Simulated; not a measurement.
# Molecular dynamics of Be₁₈H₂S

Input:

```yaml
crystal:
  lattice:
    - [4.58, 0.0, 0.0]
    - [3.435, 5.949595, 0.0]
    - [0.0, 0.0, 18.58843]
  atoms:
    - { symbol: Be, position: [0.0, 0.0, 0.0537969] }
    - { symbol: Be, position: [0.5, 0.0, 0.0537969] }
    - { symbol: Be, position: [0.0, 0.3333333, 0.0537969] }
    - { symbol: Be, position: [0.5, 0.3333333, 0.0537969] }
    - { symbol: Be, position: [0.0, 0.6666667, 0.0537969] }
    - { symbol: Be, position: [0.5, 0.6666667, 0.0537969] }
    - { symbol: Be, position: [-0.1666667, 0.2222222, 0.1503201] }
    - { symbol: Be, position: [0.3333333, 0.2222222, 0.1503201] }
    - { symbol: Be, position: [-0.1666667, 0.5555556, 0.1503201] }
    - { symbol: Be, position: [0.3333333, 0.5555556, 0.1503201] }
    - { symbol: Be, position: [-0.1666667, 0.8888889, 0.1503201] }
    - { symbol: Be, position: [0.3333333, 0.8888889, 0.1503201] }
    - { symbol: Be, position: [0.0, 0.0, 0.2468433] }
    - { symbol: Be, position: [0.5, 0.0, 0.2468433] }
    - { symbol: Be, position: [0.0, 0.3333333, 0.2468433] }
    - { symbol: Be, position: [0.5, 0.3333333, 0.2468433] }
    - { symbol: Be, position: [0.0, 0.6666667, 0.2468433] }
    - { symbol: Be, position: [0.5, 0.6666667, 0.2468433] }
    - { symbol: S, position: [0.7762282, 0.4951582, 0.4717311] }
    - { symbol: H, position: [0.6085685, 0.3845279, 0.4824905] }
    - { symbol: H, position: [1.0763712, 0.3110321, 0.4824905] }
basis:
  ecutwfc: 420.0
kpoints:
  mp_grid: { grid: [3, 2, 1] }
hamiltonian:
  xc: pbe
  dispersion: d3bj
scf:
  occupations: { method: fermi_dirac, width: 0.1 }
  lower_state_search: "off"
md:
  timestep: 0.5
  n_steps: 300
  ensemble: nve
  initial_velocities: zero
  seed: 661109
  initial_site_velocities:
    - { site: 18, velocity: [0.009674, 0.0, -0.011529] }
    - { site: 19, velocity: [0.009674, 0.0, -0.011529] }
    - { site: 20, velocity: [0.009674, 0.0, -0.011529] }
  constraints: [{ sites: [0, 1, 2, 3, 4, 5] }]
```

Run as:

```bash
$ dft run input.yaml --threads 1 --pin off --max-ram 3072MiB --backend cpu --events-out ev --progress --plain --runs-dir out
```

It starts from an unrelaxed structure (largest force component 0.56 eV/Å).

Output, in part (step lines):

```
md step     0: t =     0.00 fs  T =   206.3 K  F+E_penalty+E_count = -2601.64898376 eV  E_kin = 0.399976 eV  conserved = -2601.24900823 eV  (11 SCF iters)
md step     1: t =     0.50 fs  T =   206.6 K  F+E_penalty+E_count = -2601.64968613 eV  E_kin = 0.400673 eV  conserved = -2601.24901275 eV  (6 SCF iters)
md step     2: t =     1.00 fs  T =   207.3 K  F+E_penalty+E_count = -2601.65092321 eV  E_kin = 0.401898 eV  conserved = -2601.24902494 eV  (5 SCF iters)
md step     3: t =     1.50 fs  T =   208.1 K  F+E_penalty+E_count = -2601.65250421 eV  E_kin = 0.403463 eV  conserved = -2601.24904153 eV  (5 SCF iters)
md step     4: t =     2.00 fs  T =   208.9 K  F+E_penalty+E_count = -2601.65416814 eV  E_kin = 0.405110 eV  conserved = -2601.24905826 eV  (6 SCF iters)
md step     5: t =     2.50 fs  T =   209.7 K  F+E_penalty+E_count = -2601.65565083 eV  E_kin = 0.406580 eV  conserved = -2601.24907099 eV  (3 SCF iters)
md step     6: t =     3.00 fs  T =   210.3 K  F+E_penalty+E_count = -2601.65674962 eV  E_kin = 0.407673 eV  conserved = -2601.24907677 eV  (2 SCF iters)
md step     7: t =     3.50 fs  T =   210.6 K  F+E_penalty+E_count = -2601.65736898 eV  E_kin = 0.408294 eV  conserved = -2601.24907469 eV  (3 SCF iters)
[... lines left out ...]
md step   300: t =   150.00 fs  T =   148.9 K  F+E_penalty+E_count = -2601.53766100 eV  E_kin = 0.288633 eV  conserved = -2601.24902806 eV  (7 SCF iters)
```

The steps, from the saved trajectory:

```csv
time (fs),T (K),potential energy less start (eV),conserved less start (meV/atom)
0.0,206,0.000,0.00
5.0,210,-0.008,0.00
10.0,215,-0.017,0.00
15.0,218,-0.023,0.00
20.0,222,-0.030,0.00
25.0,225,-0.036,0.00
30.0,229,-0.044,0.00
35.0,234,-0.054,0.00
40.0,235,-0.056,0.00
45.0,236,-0.057,0.00
50.0,238,-0.061,0.00
55.0,238,-0.062,0.00
60.0,239,-0.064,0.00
65.0,240,-0.065,0.00
70.0,238,-0.062,0.00
75.0,241,-0.068,0.00
80.0,242,-0.069,0.00
85.0,238,-0.061,0.00
90.0,232,-0.050,0.00
95.0,224,-0.034,0.00
100.0,216,-0.018,0.00
105.0,207,-0.002,0.00
110.0,201,0.011,0.00
115.0,199,0.015,0.00
120.0,198,0.016,0.00
125.0,194,0.023,0.00
130.0,187,0.037,0.00
135.0,177,0.058,0.00
140.0,169,0.073,0.00
145.0,159,0.092,0.00
150.0,149,0.111,0.00
```

The run went to its last step. The conserved energy stayed within 0.0035 meV per atom of its start (net change -0.00095 meV per atom), so the integration is sound. A run of 0.15 ps of so small a system gives no equilibrium averages. Limits of this set-up: coarse k mesh, thin slab, slab without dipole correction.

Mean squared displacements from the first frame to the last: Be 0.00 Å², S 4.68 Å², H 4.34 Å².

Last frame:

```xyz
21
Lattice="4.5800 0.0000 0.0000 3.4350 5.9496 0.0000 0.0000 0.0000 18.5884" Properties=species:S:1:pos:R:3
Be 0.000 0.000 1.000
Be 2.290 0.000 1.000
Be 1.145 1.983 1.000
Be 3.435 1.983 1.000
Be 2.290 3.966 1.000
Be 4.580 3.966 1.000
Be -0.041 1.303 2.732
Be 2.328 1.330 2.740
Be 1.155 3.378 2.776
Be 3.424 3.279 2.765
Be 2.328 5.276 2.761
Be 4.565 5.353 2.759
Be -0.004 0.020 4.565
Be 2.297 -0.004 4.538
Be 1.127 1.959 4.459
Be 3.456 1.966 4.510
Be 2.299 3.958 4.596
Be 4.549 4.004 4.535
S 6.742 2.882 7.198
H 6.121 3.385 8.320
H 6.048 1.706 7.241
```

Run time: 20 min on 1 thread of Arm Neoverse V1, with other jobs on the host, peak memory 0.59 GiB.
